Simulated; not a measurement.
# Ligand exchange: C2H7BrSi + C3H7N → C2H9NSi + C3H5Br

Gas-phase species: C2H7BrSi `CC[SiH2]Br`, singlet; C3H7N (allylamine) `C=CCN`, singlet; C2H9NSi `CC[SiH2]N`, singlet; C3H5Br `C=CCBr`, singlet. The partners trade Br for NH2: Si–Br and C–NH2 bonds give way to Si–NH2 and C–Br.

Shapes, held fixed at every level: PBE0-D4/def2-TZVP. Flexible molecules stand in one conformer, not always the lowest. Programs: an electronic-structure code. The zero-point and thermal change to 298 K, harmonic and unscaled (PBE0-D4/def2-TZVP), is -4.7 kJ/mol.

```tsv
level	kind	ΔH(298 K) (kJ/mol)	less CCSD(T)/def2-TZVPP
HF/def2-TZVPP	Hartree–Fock	+23.5	+7.7
SPW92/def2-TZVPP	LDA	+19.3	+3.5
BHLYP-D4/def2-TZVPP	global hybrid	+18.1	+2.3
r2SCAN0-D4/def2-TZVPP	global hybrid	+20.3	+4.5
MP2/def2-SVP	perturbation theory	+33.4	+17.6
MP2/def2-TZVPP	perturbation theory	+14.2	-1.6
CCSD(T)/def2-TZVPP	coupled cluster or CI	+15.8	0.0
```

The highest level, CCSD(T)/def2-TZVPP, gives ΔH(298 K) = +15.8 kJ/mol; the levels span +14.2 to +33.4. The column of differences is taken from that level and isn't an error. No measured value is set beside it here. Relativity is left out for Br. Outer-core shells of Br are correlated, in sets that cover them unevenly.

Timing: 24 timed runs behind this (inputs of 9 to 13 atoms) took 0.75 s to 2.2 min of wall time each (median 3.4 s), on 2 to 4 threads of various Arm Neoverse and Intel Xeon processors (where recorded). Some hosts were shared with other jobs. The program was a development build.
